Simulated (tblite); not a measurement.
Record of a relaxation.

Species: C5H16AlAsO.
SMILES with atom numbers: `[CH3:1][O:2][Al@@H-:3]([AsH2+:4][CH3:5])[CH:6]([CH3:7])[CH3:8]` (hydrogens: H9, H10, H11 on C1; H12 on Al3; H13, H14 on As4; H15, H16, H17 on C5; H18 on C6; H19, H20, H21 on C7; H22, H23, H24 on C8)

Computed with GFN2-xTB (tblite), gas phase: L-BFGS steps from a force-field or distance-geometry start until the largest atomic force falls under 0.01 eV/Å. 8 of its 151 geometries are shown.

Step 0: E = -716.7744 eV, largest atomic force 3.191 eV/Å
```
atom  x, y, z in Å  |  force x, y, z in eV/Å
C1      1.760   -2.573    0.396   -0.353  -0.557  -0.266
O2      0.721   -1.933   -0.332    0.077   1.485   1.685
Al3    -0.050   -0.629    0.733   -1.096  -2.881  -0.826
As4     1.355    1.378    0.737   -0.155  -0.342  -0.003
C5      2.170    1.110   -1.021    0.251   0.506  -0.397
C6     -1.872   -0.163   -0.023    0.866   0.036   0.236
C7     -1.733    0.443   -1.423   -0.447  -0.063  -0.321
C8     -2.599    0.798    0.922   -0.749  -0.081  -0.031
H9      2.222   -3.340   -0.255   -0.141   0.234   0.167
H10     1.347   -3.094    1.298    0.451   0.487  -0.552
H11     2.546   -1.851    0.683   -0.149  -0.216   0.195
H12    -0.240   -1.164    2.226    0.479   0.387  -0.172
H13     0.660    2.746    0.472    1.082  -0.212   0.399
H14     2.674    1.333    1.589   -0.600   0.929  -0.484
H15     1.376    1.087   -1.802    0.520  -0.118   0.499
H16     2.740    0.162   -1.029   -0.339   0.418  -0.064
H17     2.860    1.958   -1.239   -0.318  -0.555  -0.018
H18    -2.443   -1.116   -0.091    0.060   0.582  -0.044
H19    -2.741    0.634   -1.842    0.496   0.048  -0.066
H20    -1.196   -0.265   -2.086   -0.263   0.421   0.320
H21    -1.177    1.405   -1.380   -0.232  -0.404  -0.028
H22    -2.724    0.333    1.922    0.164   0.327  -0.574
H23    -2.042    1.756    1.037   -0.333  -0.540  -0.081
H24    -3.625    1.005    0.517    0.732   0.109   0.426
```

Step 21: E = -718.4179 eV, largest atomic force 0.525 eV/Å
```
atom  x, y, z in Å  |  force x, y, z in eV/Å
C1      2.009   -2.723    0.442   -0.005  -0.113  -0.030
O2      0.934   -1.841    0.407   -0.294   0.137   0.051
Al3    -0.419   -0.973    0.832    0.120   0.199   0.471
As4     1.231    1.381    0.665   -0.235  -0.129   0.034
C5      2.167    1.158   -1.034    0.062  -0.043  -0.212
C6     -2.096   -0.223   -0.122    0.297  -0.043   0.006
C7     -1.808    0.475   -1.458    0.014  -0.039  -0.152
C8     -2.644    0.796    0.885   -0.071  -0.099   0.032
H9      2.100   -3.255   -0.502    0.058  -0.066  -0.239
H10     1.857   -3.451    1.235    0.006  -0.128   0.096
H11     2.935   -2.188    0.651    0.121   0.111  -0.048
H12    -0.399   -0.996    2.420   -0.283   0.139  -0.344
H13     1.003    2.870    0.504    0.137  -0.031   0.090
H14     2.483    1.595    1.469   -0.155   0.108  -0.013
H15     1.433    1.088   -1.835   -0.034   0.032  -0.086
H16     2.715    0.218   -1.023    0.030  -0.060   0.049
H17     2.862    1.967   -1.260   -0.037   0.001   0.062
H18    -2.884   -0.974   -0.316    0.157   0.078   0.108
H19    -2.728    0.779   -1.968    0.070   0.082   0.116
H20    -1.269   -0.190   -2.134    0.016  -0.056  -0.023
H21    -1.184    1.362   -1.293   -0.069  -0.024   0.002
H22    -2.704    0.339    1.874    0.002   0.009   0.037
H23    -1.959    1.651    0.951   -0.122  -0.061   0.016
H24    -3.645    1.156    0.618    0.214  -0.005  -0.023
```

Step 43: E = -718.6146 eV, largest atomic force 0.074 eV/Å
```
atom  x, y, z in Å  |  force x, y, z in eV/Å
C1      1.971   -2.716    0.408    0.009   0.001  -0.013
O2      0.903   -1.847    0.635    0.013   0.024  -0.014
Al3    -0.371   -0.861    1.026    0.019  -0.014  -0.030
As4     1.077    1.382    0.574    0.033   0.029  -0.044
C5      2.134    1.139   -1.066   -0.008  -0.015  -0.005
C6     -1.935   -0.228   -0.111   -0.022   0.011  -0.026
C7     -1.731    0.475   -1.458   -0.006  -0.011  -0.022
C8     -2.583    0.754    0.874   -0.034  -0.031  -0.006
H9      1.930   -3.119   -0.608   -0.029   0.002  -0.001
H10     1.938   -3.544    1.120   -0.003  -0.004  -0.021
H11     2.919   -2.185    0.536    0.015  -0.007   0.002
H12    -0.577   -0.778    2.557    0.023   0.067  -0.013
H13     1.002    2.888    0.482    0.005   0.018   0.017
H14     2.251    1.493    1.487   -0.012   0.011   0.023
H15     1.462    1.094   -1.923    0.009   0.001  -0.017
H16     2.660    0.188   -1.002   -0.014  -0.023  -0.004
H17     2.858    1.938   -1.223   -0.018  -0.016   0.047
H18    -2.663   -1.036   -0.290    0.001   0.026   0.033
H19    -2.688    0.818   -1.859    0.019   0.022  -0.005
H20    -1.283   -0.195   -2.192    0.034  -0.025   0.021
H21    -1.085    1.356   -1.347    0.009  -0.043   0.059
H22    -2.715    0.274    1.845   -0.019   0.009   0.021
H23    -1.932    1.627    1.016   -0.032  -0.048  -0.001
H24    -3.555    1.106    0.528    0.009   0.014  -0.001
```

Step 64: E = -718.6451 eV, largest atomic force 0.071 eV/Å
```
atom  x, y, z in Å  |  force x, y, z in eV/Å
C1      1.938   -2.692    0.344   -0.016   0.004   0.019
O2      0.918   -1.777    0.618   -0.023  -0.020   0.040
Al3    -0.337   -0.783    1.059    0.012   0.003  -0.019
As4     1.035    1.442    0.525   -0.050  -0.027   0.010
C5      2.141    1.125   -1.060    0.017   0.000  -0.009
C6     -1.946   -0.267   -0.073   -0.005   0.006  -0.027
C7     -1.675    0.427   -1.412   -0.003   0.030  -0.030
C8     -2.639    0.710    0.882   -0.003  -0.009  -0.015
H9      1.846   -3.072   -0.676    0.011   0.049  -0.021
H10     1.883   -3.538    1.033   -0.012   0.006   0.029
H11     2.914   -2.211    0.466   -0.006  -0.019  -0.035
H12    -0.449   -0.534    2.585    0.013  -0.033  -0.015
H13     1.051    2.949    0.443    0.020   0.045  -0.009
H14     2.150    1.469    1.510    0.044   0.018   0.015
H15     1.515    1.155   -1.952    0.019   0.006  -0.006
H16     2.569    0.127   -0.981    0.000  -0.005  -0.023
H17     2.942    1.855   -1.161    0.030  -0.005   0.012
H18    -2.654   -1.081   -0.282   -0.006  -0.040   0.037
H19    -2.594    0.813   -1.856   -0.064  -0.030   0.000
H20    -1.218   -0.259   -2.124    0.023  -0.019   0.013
H21    -1.004    1.284   -1.269    0.029   0.026   0.013
H22    -2.849    0.219    1.834   -0.001   0.022  -0.010
H23    -1.974    1.562    1.080   -0.030  -0.015   0.032
H24    -3.575    1.095    0.475    0.001   0.006  -0.001
```

Step 86: E = -718.6618 eV, largest atomic force 0.031 eV/Å
```
atom  x, y, z in Å  |  force x, y, z in eV/Å
C1      1.897   -2.672    0.297    0.004   0.000   0.004
O2      0.916   -1.739    0.640   -0.002  -0.005  -0.001
Al3    -0.310   -0.720    1.095    0.006   0.004  -0.005
As4     1.063    1.509    0.495    0.008  -0.003   0.006
C5      2.207    1.121   -1.050    0.001   0.006   0.006
C6     -1.945   -0.282   -0.026   -0.009   0.013  -0.006
C7     -1.686    0.385   -1.383    0.003  -0.001  -0.002
C8     -2.709    0.682    0.886    0.000  -0.002   0.001
H9      1.767   -2.995   -0.740   -0.004   0.001   0.005
H10     1.828   -3.546    0.949   -0.003  -0.004  -0.003
H11     2.892   -2.232    0.408    0.007   0.008   0.006
H12    -0.369   -0.439    2.615   -0.003   0.000  -0.002
H13     1.160    3.014    0.370   -0.008   0.007   0.011
H14     2.161    1.515    1.505   -0.030  -0.009  -0.001
H15     1.657    1.306   -1.973    0.002   0.002  -0.003
H16     2.479    0.068   -1.022   -0.002  -0.004  -0.015
H17     3.110    1.729   -1.044    0.021  -0.008  -0.014
H18    -2.603   -1.144   -0.218    0.001   0.007  -0.002
H19    -2.621    0.667   -1.873    0.007  -0.012   0.004
H20    -1.142   -0.288   -2.046    0.005   0.005  -0.001
H21    -1.092    1.300   -1.251   -0.010  -0.005   0.000
H22    -3.014    0.174    1.802    0.009   0.002   0.005
H23    -2.060    1.520    1.170   -0.005  -0.002  -0.008
H24    -3.599    1.088    0.402    0.002   0.001   0.016
```

Step 107: E = -718.6651 eV, largest atomic force 0.013 eV/Å
```
atom  x, y, z in Å  |  force x, y, z in eV/Å
C1      1.897   -2.666    0.302    0.008  -0.001   0.003
O2      0.913   -1.734    0.640   -0.007   0.003   0.002
Al3    -0.311   -0.712    1.090   -0.007   0.005  -0.010
As4     1.051    1.505    0.462   -0.005   0.002  -0.007
C5      2.230    1.127   -1.060   -0.003  -0.003   0.000
C6     -1.954   -0.281   -0.024   -0.003  -0.002   0.004
C7     -1.702    0.378   -1.386    0.001  -0.001   0.005
C8     -2.709    0.683    0.896    0.001  -0.001   0.001
H9      1.783   -2.974   -0.741    0.000  -0.003  -0.001
H10     1.816   -3.548    0.941   -0.005  -0.007   0.001
H11     2.892   -2.230    0.435    0.007   0.008   0.004
H12    -0.361   -0.412    2.608    0.002  -0.002   0.000
H13     1.182    3.011    0.378    0.004   0.005   0.008
H14     2.107    1.459    1.511    0.006  -0.004   0.000
H15     1.726    1.393   -1.989   -0.006   0.011  -0.004
H16     2.433    0.058   -1.082    0.004  -0.008   0.001
H17     3.170    1.672   -0.996    0.004   0.000   0.002
H18    -2.611   -1.145   -0.205    0.004  -0.003  -0.005
H19    -2.637    0.596   -1.905   -0.007   0.004   0.010
H20    -1.101   -0.272   -2.023   -0.004  -0.008  -0.003
H21    -1.166    1.327   -1.255    0.006   0.006  -0.002
H22    -2.976    0.180    1.825   -0.005   0.011  -0.001
H23    -2.064    1.534    1.152   -0.001  -0.004  -0.006
H24    -3.618    1.071    0.435    0.005  -0.008   0.000
```

Step 129: E = -718.6668 eV, largest atomic force 0.022 eV/Å
```
atom  x, y, z in Å  |  force x, y, z in eV/Å
C1      1.913   -2.660    0.321   -0.009   0.007   0.014
O2      0.913   -1.737    0.637   -0.001   0.015   0.001
Al3    -0.311   -0.711    1.080   -0.002   0.002  -0.008
As4     1.052    1.506    0.451    0.005   0.002   0.000
C5      2.233    1.141   -1.074    0.003   0.002  -0.007
C6     -1.961   -0.284   -0.026    0.010   0.004  -0.006
C7     -1.729    0.371   -1.393    0.001  -0.003   0.003
C8     -2.713    0.687    0.890    0.002  -0.006  -0.002
H9      1.834   -2.961   -0.727    0.005   0.009   0.003
H10     1.817   -3.548    0.950   -0.003  -0.013   0.000
H11     2.900   -2.219    0.492    0.002   0.003  -0.013
H12    -0.354   -0.409    2.599   -0.005   0.000  -0.008
H13     1.244    3.010    0.432    0.000  -0.013  -0.001
H14     2.095    1.376    1.505    0.012  -0.002   0.012
H15     1.757    1.479   -1.995    0.005  -0.007   0.007
H16     2.382    0.065   -1.145   -0.011   0.006  -0.004
H17     3.200    1.632   -0.971   -0.010   0.001   0.002
H18    -2.616   -1.153   -0.192    0.008   0.012  -0.016
H19    -2.674    0.612   -1.885    0.009  -0.003   0.007
H20    -1.160   -0.288   -2.050   -0.009  -0.008   0.014
H21    -1.168    1.308   -1.273   -0.008  -0.012  -0.011
H22    -2.948    0.205    1.839   -0.005  -0.005   0.002
H23    -2.081    1.557    1.107    0.000   0.001  -0.002
H24    -3.640    1.042    0.439   -0.002   0.008   0.013
```

Step 150: E = -718.6678 eV, largest atomic force 0.008 eV/Å
```
atom  x, y, z in Å  |  force x, y, z in eV/Å
C1      1.917   -2.643    0.330    0.006  -0.001   0.000
O2      0.917   -1.719    0.643   -0.001  -0.002  -0.002
Al3    -0.316   -0.702    1.079   -0.002  -0.001   0.008
As4     1.065    1.504    0.459    0.000  -0.007   0.003
C5      2.230    1.146   -1.079   -0.003  -0.002   0.000
C6     -1.963   -0.286   -0.031   -0.004   0.002   0.001
C7     -1.738    0.359   -1.403    0.000   0.001   0.001
C8     -2.711    0.684    0.888   -0.001   0.002   0.000
H9      1.848   -2.933   -0.723    0.001   0.001   0.004
H10     1.810   -3.537    0.948    0.000  -0.001  -0.003
H11     2.904   -2.207    0.514    0.003   0.002  -0.002
H12    -0.371   -0.401    2.597   -0.001   0.000  -0.004
H13     1.282    3.002    0.466    0.004   0.003  -0.001
H14     2.110    1.335    1.505   -0.002   0.001   0.002
H15     1.763    1.522   -1.990   -0.003   0.002  -0.001
H16     2.346    0.067   -1.179   -0.001  -0.001  -0.001
H17     3.211    1.605   -0.966   -0.001   0.000  -0.001
H18    -2.618   -1.155   -0.194   -0.001  -0.002   0.001
H19    -2.685    0.622   -1.879    0.002  -0.003  -0.002
H20    -1.199   -0.320   -2.064    0.000   0.002   0.000
H21    -1.151    1.282   -1.300    0.001  -0.001   0.001
H22    -2.936    0.202    1.840    0.001   0.005  -0.004
H23    -2.081    1.558    1.098   -0.002  -0.003   0.001
H24    -3.646    1.036    0.448    0.004   0.001  -0.001
```

**Question.** Summarise the path.

**Answer.** The energy falls by 43.66 kcal/mol from step 0 to step 150; nine tenths of that is first reached at step 25. It falls at every step. The largest force goes from 3.191 to 0.008 eV/Å. Among the bonds Al3–As4 changes most, from 2.450 to 2.675 Å; the atoms move by 0.476 Å rms after alignment.

**Question.** Follow the three bonds and two angles with the largest change from start to end.

**Answer.** 
```csv
step,E above end (kcal/mol),largest force (eV/Å),Al3–As4 (Å),O2–Al3 (Å),As4–H14 (Å),C1–O2–Al3 (°),Al3–As4–H13 (°)
0,43.66,3.191,2.450,1.851,1.571,109.1,117.6
7,15.02,0.464,2.682,1.685,1.502,120.0,131.7
13,11.73,0.334,2.692,1.685,1.507,127.7,133.0
20,6.56,0.535,2.876,1.664,1.502,159.4,135.6
26,3.64,0.244,2.811,1.666,1.497,166.8,139.1
33,2.08,0.168,2.758,1.663,1.501,171.4,142.2
39,1.43,0.126,2.747,1.659,1.497,174.4,143.3
46,1.12,0.118,2.703,1.658,1.487,176.8,144.5
52,0.83,0.126,2.667,1.655,1.493,176.9,146.4
59,0.60,0.064,2.659,1.659,1.491,174.8,147.5
65,0.50,0.085,2.670,1.660,1.489,174.7,148.5
72,0.26,0.043,2.699,1.657,1.489,176.5,150.8
78,0.20,0.044,2.699,1.657,1.491,176.5,151.8
85,0.14,0.036,2.686,1.658,1.492,175.9,151.2
91,0.12,0.040,2.679,1.658,1.488,176.1,150.8
98,0.10,0.040,2.678,1.658,1.489,175.9,150.3
104,0.07,0.027,2.675,1.658,1.491,176.2,151.5
111,0.06,0.012,2.677,1.658,1.489,176.2,151.8
117,0.05,0.024,2.679,1.657,1.489,176.4,151.9
124,0.03,0.019,2.682,1.657,1.490,176.4,152.4
130,0.02,0.024,2.678,1.658,1.488,176.4,152.7
137,0.01,0.011,2.673,1.658,1.490,176.3,152.8
143,0.01,0.020,2.674,1.658,1.488,176.1,152.8
150,0.00,0.008,2.675,1.657,1.489,176.1,152.7
```

What follows is the cost of the whole relaxation. The run took 2.8 s wall on one thread of an Arm Neoverse N1, no GPU, shared host with 64 logical CPUs at a one-minute load of 57.
